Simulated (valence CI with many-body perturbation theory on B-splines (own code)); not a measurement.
Hyperfine factors and g values of Db24+

Calculated by valence CI with perturbative core correlation (CI+MBPT): three valence electrons over a frozen Dirac-Fock core [Xe] 4f14 5d10, a basis of 7 s, 7 p, 7 d, 7 f, 4 g, 2 h functions for each j, with the one-electron correlation potential Σ1, the two-electron term Σ2, the three-electron term Σ3, Breit, model QED; selected CI, second order for the rest, scaled by the run's own slope (own B-spline code, finite nucleus).

No measured levels were compared; by estimate terms of the open shell hold to a few per cent of their energy, and close levels can change places; configurations with another count of f electrons can be misplaced by thousands of cm⁻¹. Excitations out of the core, of the other parity, are not computed and may begin above about 134 eV (a cautious bound); beyond it only levels of the ground parity were kept, without lifetimes. The start configuration was taken from a lighter ion of the sequence.

A/g_I is the dipole constant over the nuclear g factor μ/I (μ in nuclear magnetons, uniformly magnetised nucleus), B/Q the quadrupole constant per barn. Both hold the static response of the core; the bare values leave it out. Large factors of s and p1/2 electrons are usually good to 5 to 10 %; those of open d and f shells near neutrality can be off by tens of per cent, and small factors of p3/2, d and f electrons come from cancelling terms and can be off by a factor of two or in sign, in half-filled shells by more. B is blank for J = 1/2, where it vanishes, and for nearly pure S terms. Energies count from the lowest level.

Levels are named by their leading jj configuration (3d3/2^4 stands for four electrons in 3d with j = 3/2), which in mixed levels can hold well under half, so a name can repeat and another be missing. Letters in brackets count levels of one name in rising energy.

```
                      Level  E (cm⁻¹)      g  A/g_I (MHz)  A/g_I bare  B/Q (MHz/b)  B/Q bare
         (5f5/2 6s^2) J=5/2       0.0  0.854         3030        3370         5710      4460
         (5f5/2^2 6s) J=7/2     31040  0.698      -118000     -112000         4480      3450
         (5f5/2^2 6s) J=9/2     39130  0.984       112000      107000         4540      3490
         (5f7/2 6s^2) J=7/2     42114  1.141         2020        2510         6690      4810
         (5f5/2^2 6s) J=3/2     44519  0.491      -215000     -204000        -1750     -1310
         (5f5/2^2 6s) J=5/2     50757  1.051       199000      189000        -2530     -1920
(5f5/2 5f7/2 6s) J=11/2 [a]     72904  1.125        91800       87600         5800      4150
 (5f5/2 5f7/2 6s) J=9/2 [a]     76333  1.067         2540        3200         3330      2290
 (5f5/2 5f7/2 6s) J=7/2 [a]     77845  1.179        76100       72900         -664      -676
         (5f5/2^2 6s) J=1/2     83660  2.371      1000000      955000                       
 (5f5/2 5f7/2 6s) J=9/2 [b]     85343  1.057        37300       35900         2980      2180
 (5f5/2 5f7/2 6s) J=5/2 [a]     86852  1.020       -87900      -82600        -1130      -976
            (5f5/2^3) J=9/2     87165  0.797         4490        3880          802       659
 (5f5/2 5f7/2 6s) J=7/2 [b]     89401  0.982       -43600      -40800         84.0      32.6
    (5f5/2 5f7/2 6s) J=13/2     94806  1.180        86200       82700         8860      6280
 (5f5/2 5f7/2 6s) J=3/2 [a]    102110  1.374        20100       20300         2270      1560
 (5f5/2 5f7/2 6s) J=5/2 [b]    102250  1.271       179000      170000        -3000     -2310
(5f5/2 5f7/2 6s) J=11/2 [b]    105050  0.989       -75100      -70400        10200      7410
            (5f5/2^3) J=3/2    109230  0.770         4520        3710         -431      -366
 (5f5/2 5f7/2 6s) J=3/2 [b]    111750  1.247       116000      111000        -1920     -1410
     (5f5/2 5f7/2 6s) J=1/2    121520  1.017      -268000     -254000                       
 (5f5/2^2 5f7/2) J=11/2 [a]    121930  0.976         2680        2960         1790      1240
         (5f7/2^2 6s) J=9/2    123200  1.206       123000      117000         -204      -101
            (5f5/2^3) J=5/2    123750  0.779         4690        3860          787       606
        (5f7/2^2 6s) J=13/2    126280  1.123        86600       82400        10700      7850
         (5f7/2^2 6s) J=7/2    133490  1.069      -114000     -107000         -989      -750
        (5f7/2^2 6s) J=11/2    134110  1.026       -79700      -74900         8730      6320
  (5f5/2^2 5f7/2) J=9/2 [a]    135210  1.005         2440        3030        -1720     -1320
     (5f5/2^2 5f7/2) J=13/2    140730  1.035         2120        2840         4630      3210
  (5f5/2^2 5f7/2) J=5/2 [a]    142230  0.972         2700        2840        -3450     -2570
  (5f5/2^2 5f7/2) J=3/2 [a]    142360  1.343        -1000        1320        -1500     -1230
  (5f5/2^2 5f7/2) J=7/2 [a]    144280  1.005         2450        2990        -3780     -2810
         (5f7/2^2 6s) J=5/2    144720  1.336       220000      209000        -4190     -2950
     (5f5/2^2 5f7/2) J=15/2    152710  1.061         1840        2790         8080      5600
  (5f5/2^2 5f7/2) J=7/2 [b]    152860  1.066         1770        2390         2080      1400
         (5f7/2^2 6s) J=3/2    154280  1.146      -208000     -195000        -3330     -2410
      (5f5/2^2 5f7/2) J=1/2    161010  0.272        10000        8070                       
  (5f5/2^2 5f7/2) J=3/2 [b]    161170  1.065         1880        2870         1000       853
  (5f5/2^2 5f7/2) J=5/2 [b]    161410  1.135         1200        2540         3300      2460
 (5f5/2^2 5f7/2) J=11/2 [b]    161770  1.061         1820        2600         3100      1990
```

Cost: the run behind this took 1.8 min of wall time on one thread of Intel Xeon at 2.3 GHz. The host was shared, so the time is rough.
